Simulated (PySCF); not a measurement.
Compound: C₅H₇FO.
SMILES: `[C@@H]1(OC[C@H]1C=C)F`

The closed-shell SCF was solved with PySCF and density fitting under several settings on one GFN2-xTB geometry (grid level 2 and gas phase unless stated).

| settings | basis functions | SCF cycles | E (Eh) | HOMO (eV) | LUMO (eV) | dipole (D) |
| --- | --- | --- | --- | --- | --- | --- |
| KT3/Sadlej pVTZ, IEF-PCM dichloromethane, damping 0.3 at the start, DIIS from the seventh cycle, start guess sap | 231 | 22 | -375.2363 | -6.47 | -1.01 | 3.04 |
| X3LYP/Sadlej pVTZ, start guess atom | 231 | 11 | -369.6928 | -7.59 | -0.39 | 2.61 |
| B97-2/pcSseg-1, IEF-PCM water, fitting basis def2-universal-jkfit, damping 0.2 at the start, DIIS from the seventh cycle | 154 | 15 | -369.5977 | -7.36 | 0.07 | 3.31 |

Q: Estimate the row for these settings: PBE0/pcSseg-1, IEF-PCM chloroform.

A: 
| settings | basis functions | SCF cycles | E (Eh) | HOMO (eV) | LUMO (eV) | dipole (D) |
| --- | --- | --- | --- | --- | --- | --- |
| PBE0/pcSseg-1, IEF-PCM chloroform | 154 | 14 | -369.3121 | -7.65 | 0.09 | 3.12 |

Q: Over all rows, what range does the HOMO–LUMO gap span?

A: From 5.46 eV (KT3/Sadlej pVTZ, IEF-PCM dichloromethane, damping 0.3 at the start, DIIS from the seventh cycle, start guess sap) to 7.74 eV (PBE0/pcSseg-1, IEF-PCM chloroform). The functional of the narrowest has no exact exchange, that of the widest 25 % exact exchange.

Q: And the dipole moment?

A: From 2.61 D (X3LYP/Sadlej pVTZ, start guess atom) to 3.31 D (B97-2/pcSseg-1, IEF-PCM water, fitting basis def2-universal-jkfit, damping 0.2 at the start, DIIS from the seventh cycle); the largest is 1.27 times the smallest, and the median is 3.08 D.

Whole jobs, the steps after the SCF included, on Intel Xeon at 2.50 GHz, one thread, no GPU, shared host:

```
                                                                                                                settings                                               work after the SCF  wall time  peak memory
        KT3/Sadlej pVTZ, IEF-PCM dichloromethane, damping 0.3 at the start, DIIS from the seventh cycle, start guess sap                        12 singlets by full TDDFT, polarisability    2.1 min     0.92 GiB
                                                                                     X3LYP/Sadlej pVTZ, start guess atom  shieldings, ring-centre shieldings, charges and field gradients    1.8 min     0.97 GiB
B97-2/pcSseg-1, IEF-PCM water, fitting basis def2-universal-jkfit, damping 0.2 at the start, DIIS from the seventh cycle  shieldings, ring-centre shieldings, charges and field gradients       48 s      1.0 GiB
                                                                                       PBE0/pcSseg-1, IEF-PCM chloroform                               shieldings, ring-centre shieldings       42 s     0.78 GiB
```

Cycle counts include a coarse-grid stage where the run had one. KT3 was designed for NMR shieldings or shifts; total energies of different functionals aren't comparable. The species at its GFN2-xTB geometry (one conformer only).

The values belong to the conformer `[CH2:1]=[CH:2][C@@H:3]1[CH2:4][O:5][C@@H:6]1[F:7]`: C1–C2–C3–C4 -132°.
